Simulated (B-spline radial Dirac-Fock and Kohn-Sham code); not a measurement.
## Auger parameter of nobelium: the L3 level and its strongest L3-MM line

These are calculated numbers from a B-spline atomic structure program; the model is Dirac-Fock (average of configuration) total-energy differences with a finite nucleus, the Breit interaction including its frequency dependence, and self-energy and vacuum-polarisation corrections. The modified Auger parameter α′ is the binding energy plus the kinetic energy of the Auger electron; it does not depend on the energy zero. For free ions it tends to fall with charge, since less charge screens the final holes.

| species | configuration | binding 2p3/2 (eV) | Auger line | kinetic (eV) | α′ (eV) |
| --- | --- | --- | --- | --- | --- |
| No | [Rn] 5f14 7s2 | 21854.3 | M4M5 J=4 | 11951.1 | 33805.4 |
| No | [Rn] 5f13 7s2 7p1 | 21864.3 | M4M5 J=4 | 11939.3 | 33803.6 |
| No⁺ | [Rn] 5f14 7s1 | 21861.8 | M4M5 J=4 | 11942.3 | 33804.1 |
| No²⁺ | [Rn] 5f14 | 21870.3 | M4M5 J=4 | 11932.8 | 33803.1 |
| No²⁺ (Watson 2.2 Å) | [Rn] 5f14 | 21857.3 | M4M5 J=4 | 11945.8 | 33803.1 |
| No²⁺ (Watson 2.4 Å) | [Rn] 5f14 | 21858.3 | M4M5 J=4 | 11944.8 | 33803.1 |
| No³⁺ | [Rn] 5f13 | 21888.8 | M4M5 J=4 | 11911.6 | 33800.4 |
| No³⁺ (Watson 2 Å) | [Rn] 5f13 | 21867.2 | M4M5 J=4 | 11933.2 | 33800.4 |
| No⁴⁺ | [Rn] 5f12 | 21908.9 | M4M5 J=4 | 11889.0 | 33797.9 |
| No⁵⁺ | [Rn] 5f11 | 21930.5 | M4M5 J=4 | 11864.9 | 33795.4 |
| No⁶⁺ | [Rn] 5f10 | 21953.4 | M4M5 J=4 | 11839.6 | 33793.0 |
| No⁷⁺ | [Rn] 5f9 | 21977.7 | M4M5 J=4 | 11813.0 | 33790.6 |

Time and hardware: 4 of the runs behind this needed 66 to 96 s of wall time each, on one thread of various Arm Neoverse and Intel Xeon processors. The hosts were shared, so the times are rough.
